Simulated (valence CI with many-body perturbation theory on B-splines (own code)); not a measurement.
# E1 transitions of Mt⁹⁶⁺

Calculated by valence CI with perturbative core correlation (CI+MBPT): three valence electrons over a frozen Dirac-Fock core [Ne], radial functions for each j: 11 s, 11 p, 9 d, 7 f, 5 g, 2 h, 1 i, with the one-electron correlation potential Σ1 (screened to all orders), the two-electron term Σ2, the three-electron term Σ3, Breit, model QED; selected single and double excitations, second order for the rest (own B-spline code, finite nucleus).

No measured spectrum was set against this ion. As an estimate, large intervals hold to a few tenths of a per cent, small ones and those within an open d or f shell to about a per cent.

Lines 101 to 150 of 244 in falling wavelength, among levels below 6953.0 eV, chosen from the strongest by gf and those to the six lowest levels. Wavelengths and rates use the calculated energies. Electric multipoles are in the length gauge, E1 and E2 with the static RPA response of the core. Weak lines are less certain than strong ones. Lines between different terms over intervals too small for the method are left out, as are lines whose strength nearly cancels. The highest levels of a list are the least certain.

Levels are named by their leading jj configuration (3d3/2^4 stands for four electrons in 3d with j = 3/2), which in mixed levels can hold well under half, so a name can repeat and another be missing. Letters in brackets count levels of one name in rising energy.

```csv
λ vac (Å),Upper,Lower,A (s⁻¹),S (a.u.) with core polarisation,S without
4.299,(3p1/2 3p3/2 3d5/2) J=7/2 [a],(3s 3p1/2 3d5/2) J=7/2,8.39e+12,2.63e-03,2.66e-03
4.295,(3p1/2 3p3/2 3d5/2) J=5/2 [a],(3s 3p1/2 3d5/2) J=5/2 [b],2.24e+13,5.25e-03,5.30e-03
4.293,(3s 3p3/2 3d5/2) J=3/2 [a],(3s^2 3d5/2) J=5/2,1.16e+13,1.80e-03,1.82e-03
4.291,(3p1/2 3p3/2 3d5/2) J=9/2,(3s 3p1/2 3d5/2) J=7/2,2.63e+13,1.03e-02,1.04e-02
4.291,(3p1/2 3d3/2^2) J=5/2,(3p1/2^2 3d3/2) J=3/2,2.49e+13,5.83e-03,5.89e-03
4.288,(3p1/2 3p3/2 3d3/2) J=5/2 [a],(3s 3p1/2 3d3/2) J=5/2,1.26e+13,2.95e-03,2.98e-03
4.281,(3s 3p3/2 3d3/2) J=3/2 [a],(3s 3p1/2 3p3/2) J=1/2,7.15e+12,1.11e-03,1.12e-03
4.271,(3p1/2 3p3/2^2) J=3/2,(3s 3p1/2 3p3/2) J=3/2 [b],9.33e+12,1.44e-03,1.45e-03
4.270,(3s 3p3/2 3d3/2) J=3/2 [b],(3s^2 3d3/2) J=3/2,3.74e+13,5.74e-03,5.80e-03
4.268,(3p1/2 3p3/2 3d5/2) J=5/2 [a],(3s 3p1/2 3d5/2) J=7/2,6.13e+12,1.41e-03,1.42e-03
4.266,(3s 3p3/2 3d3/2) J=5/2 [a],(3s 3p1/2 3p3/2) J=5/2,2.58e+12,5.93e-04,5.97e-04
4.265,(3p1/2 3p3/2 3d5/2) J=5/2 [b],(3s 3p1/2 3d5/2) J=3/2,2.04e+13,4.68e-03,4.73e-03
4.263,(3p1/2 3p3/2 3d3/2) J=3/2 [a],(3s 3p1/2 3d3/2) J=5/2,2.55e+13,3.90e-03,3.95e-03
4.259,(3p1/2 3p3/2 3d5/2) J=7/2 [a],(3s 3p1/2 3d5/2) J=5/2 [a],5.81e+13,1.77e-02,1.79e-02
4.259,(3p1/2 3p3/2 3d5/2) J=5/2 [b],(3s 3p1/2 3d5/2) J=5/2 [b],1.18e+13,2.70e-03,2.73e-03
4.259,(3s 3p1/2 3p3/2) J=3/2 [b],(3s^2 3p1/2) J=1/2,1.48e+13,2.26e-03,2.28e-03
4.255,(3s 3p3/2 3d5/2) J=7/2 [b],(3s^2 3d5/2) J=5/2,1.31e+14,4.00e-02,4.04e-02
4.254,(3p1/2 3p3/2 3d3/2) J=1/2 [b],(3s 3p1/2 3d3/2) J=1/2,1.72e+13,1.31e-03,1.32e-03
4.249,(3p1/2^2 3p3/2) J=3/2,(3s 3p1/2^2) J=1/2,7.81e+12,1.18e-03,1.19e-03
4.247,(3s 3p3/2 3d3/2) J=1/2 [a],(3s 3p1/2 3p3/2) J=3/2 [b],5.95e+11,4.50e-05,4.53e-05
4.247,(3p1/2 3p3/2 3d5/2) J=1/2,(3s 3p1/2 3d5/2) J=3/2,1.34e+13,1.01e-03,1.02e-03
4.245,(3s 3p3/2 3d3/2) J=5/2 [c],(3s^2 3d3/2) J=3/2,2.39e+14,5.41e-02,5.47e-02
4.243,(3p1/2 3p3/2 3d3/2) J=7/2,(3s 3p1/2 3d3/2) J=5/2,9.79e+13,2.95e-02,2.98e-02
4.241,(3s 3p3/2 3d3/2) J=3/2 [a],(3s 3p1/2 3p3/2) J=3/2 [b],1.19e+13,1.79e-03,1.81e-03
4.238,(3p1/2 3p3/2^2) J=3/2,(3s 3p1/2 3p3/2) J=5/2,2.52e+13,3.79e-03,3.83e-03
4.238,(3p1/2 3p3/2 3d3/2) J=5/2 [a],(3s 3p1/2 3d3/2) J=3/2 [a],3.47e+13,7.83e-03,7.91e-03
4.233,(3p1/2 3p3/2 3d5/2) J=5/2 [b],(3s 3p1/2 3d5/2) J=7/2,2.15e+13,4.83e-03,4.88e-03
4.233,(3p1/2 3p3/2 3d5/2) J=3/2 [a],(3s 3p1/2 3d5/2) J=5/2 [a],1.58e+13,2.37e-03,2.39e-03
4.232,(3p1/2 3p3/2 3d5/2) J=3/2 [b],(3s 3p1/2 3d5/2) J=3/2,5.40e+12,8.08e-04,8.17e-04
4.226,(3p1/2 3p3/2 3d5/2) J=3/2 [b],(3s 3p1/2 3d5/2) J=5/2 [b],4.44e+13,6.61e-03,6.68e-03
4.225,(3p1/2 3p3/2^2) J=1/2,(3s 3p1/2 3p3/2) J=3/2 [b],1.07e+14,7.99e-03,8.07e-03
4.221,(3s 3p3/2 3d3/2) J=1/2 [b],(3s^2 3d3/2) J=3/2,1.77e+14,1.31e-02,1.33e-02
4.220,(3s 3p3/2 3d3/2) J=5/2 [a],(3s 3p1/2 3p3/2) J=3/2 [a],1.56e+13,3.48e-03,3.52e-03
4.219,(3s 3p1/2 3p3/2) J=1/2,(3s^2 3p1/2) J=1/2,1.42e+14,1.06e-02,1.07e-02
4.218,(3s 3p3/2^2) J=1/2,(3s^2 3p3/2) J=3/2,1.04e+14,7.74e-03,7.82e-03
4.218,(3s 3d3/2^2) J=5/2,(3s 3p1/2 3d3/2) J=3/2 [b],2.02e+14,4.50e-02,4.55e-02
4.217,(3s 3p3/2 3d3/2) J=5/2 [b],(3s 3p1/2 3p3/2) J=3/2 [b],3.50e+13,7.77e-03,7.85e-03
4.216,(3s 3d3/2 3d5/2) J=5/2 [a],(3s 3p1/2 3d5/2) J=7/2,8.06e+12,1.79e-03,1.81e-03
4.214,(3p1/2 3p3/2 3d3/2) J=3/2 [a],(3s 3p1/2 3d3/2) J=3/2 [a],5.07e+13,7.49e-03,7.57e-03
4.214,(3p1/2 3p3/2 3d5/2) J=7/2 [b],(3s 3p1/2 3d5/2) J=5/2 [a],4.17e+13,1.23e-02,1.25e-02
4.214,(3p1/2 3p3/2 3d3/2) J=3/2 [b],(3s 3p1/2 3d3/2) J=1/2,1.14e+14,1.68e-02,1.70e-02
4.212,(3s 3p3/2 3d5/2) J=3/2 [b],(3s^2 3d5/2) J=5/2,1.31e+14,1.93e-02,1.95e-02
4.209,(3s 3p3/2 3d3/2) J=3/2 [a],(3s 3p1/2 3p3/2) J=5/2,1.33e+12,1.96e-04,1.99e-04
4.208,(3s 3p3/2 3d5/2) J=5/2 [b],(3s^2 3d5/2) J=5/2,1.22e+14,2.70e-02,2.73e-02
4.208,(3s 3d3/2^2) J=3/2,(3p1/2^2 3p3/2) J=3/2,4.29e+13,6.32e-03,6.39e-03
4.205,(3p1/2 3p3/2 3d3/2) J=1/2 [a],(3s 3p1/2 3d3/2) J=3/2 [a],9.77e+13,7.17e-03,7.24e-03
4.202,(3s 3p3/2^2) J=3/2,(3s^2 3p3/2) J=3/2,2.12e+14,3.10e-02,3.14e-02
4.199,(3s 3p3/2 3d3/2) J=7/2,(3s 3p1/2 3p3/2) J=5/2,7.92e+13,2.32e-02,2.34e-02
4.199,(3p1/2 3p3/2 3d3/2) J=5/2 [b],(3p1/2^2 3p3/2) J=3/2,3.54e+13,7.76e-03,7.85e-03
4.197,(3s 3d3/2 3d5/2) J=7/2 [a],(3s 3p1/2 3d5/2) J=7/2,7.10e+13,2.07e-02,2.10e-02
```

Timing: the calculation behind this needed 1.7 min of wall time on one thread of Arm Neoverse V1. The host was shared with other jobs, which can slow a run.
